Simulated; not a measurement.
# Cost against result

Saddle point of C₃H₉Ga, closed shell (C₃H₉Ga ([CH3][Ga]([CH3])[CH3]) → C₂H₅Ga ([CH2][Ga][CH3]) + CH₄; bonds formed: C2–H4; bonds broken: Ga1–C2, C3–H4), PBE0-D4/def2-TZVP structure:

```
13
angstrom
Ga -0.4705 0.2848 -0.5074
C 1.4088 -0.6349 0.4008
C -0.9014 -1.4416 -1.0636
H 0.2285 -1.2912 0.0001
C -0.8307 1.9354 0.4717
H 1.8193 -1.6426 0.5282
H 2.1271 -0.0956 -0.2233
H 1.3719 -0.1755 1.3910
H -0.1531 -1.9084 -1.7063
H -1.9086 -1.7895 -1.2903
H 0.0090 2.6252 0.3725
H -1.7313 2.4223 0.0944
H -0.9691 1.7114 1.5321
```

Barriers are electronic and count from the start structure reached by relaxing down the imaginary mode.

Computed with an electronic-structure code (basis: as named in each row); correlated methods freeze the cores. Filled d shells of the heavier atoms are correlated. The def2 sets are not built for correlating such inner shells, so the correlated values are less sure here. B3LYP uses VWN-RPA correlation. Extrapolation: Hartree–Fock as exp(−7.88 √X), correlation as X^−2.97.

Times are rough, for one single point on 8 threads of a shared host (Intel Xeon Platinum 8488C).

The estimate by CCSD(T) at an estimated basis limit (MP2 extrapolated from triple and quadruple zeta, plus CCSD(T) − MP2 in triple zeta) is 335.4 kJ/mol.

```tsv
method	basis	time (s)	barrier (kJ/mol)	method less estimate
HF	STO-3G	under 1	569.0	233.7
SPW92	def2-SVP	under 1	281.4	-54.0
PBE-D4	def2-SVP	under 1	298.6	-36.8
B3LYP-D4	6-31G	under 1	352.5	17.1
PBE-D4	STO-3G	under 1	322.2	-13.2
PBE0-D4	def2-SVP	under 1	330.1	-5.3
SPW92	def2-TZVPP	1	281.6	-53.7
BLYP-D4	def2-TZVPP	2	308.4	-26.9
PBE-D4	def2-TZVPP	2	299.1	-36.3
B3LYP-D4	def2-TZVPP	2	331.5	-3.9
BHLYP-D4	def2-TZVPP	2	364.5	29.2
PBE0-D4	def2-TZVPP	2	327.8	-7.5
r2SCAN-D4	def2-TZVPP	3	317.7	-17.7
wB97M-V	def2-SVP	3	345.3	9.9
CAM-B3LYP-D4	def2-TZVPP	3	347.8	12.5
r2SCAN0-D4	def2-TZVPP	3	338.1	2.7
B2PLYP	def2-TZVPP	4	337.1	1.8
PBE-QIDH	def2-TZVPP	4	345.0	9.6
B97M-V	def2-TZVPP	4	327.7	-7.6
wB97X-V	def2-TZVPP	5	353.9	18.6
RPA on PBE	def2-TZVPP	5	333.7	-1.7
CCSD(T)	def2-SVP	6	350.2	14.8
wB97M-V	def2-TZVPP	6	343.7	8.3
MP2	def2-QZVPP	20	333.1	-2.3
CCSD(T)	def2-TZVPP	89	339.6	4.3
```

All methods are single points on the PBE0-D4 structures.

No T1 diagnostic of these runs exceeds 0.014. The restricted Hartree–Fock reference is unstable towards an unrestricted one at one or more of these structures.

Labels in which every atom is bracketed show which atoms are joined, not bond orders.
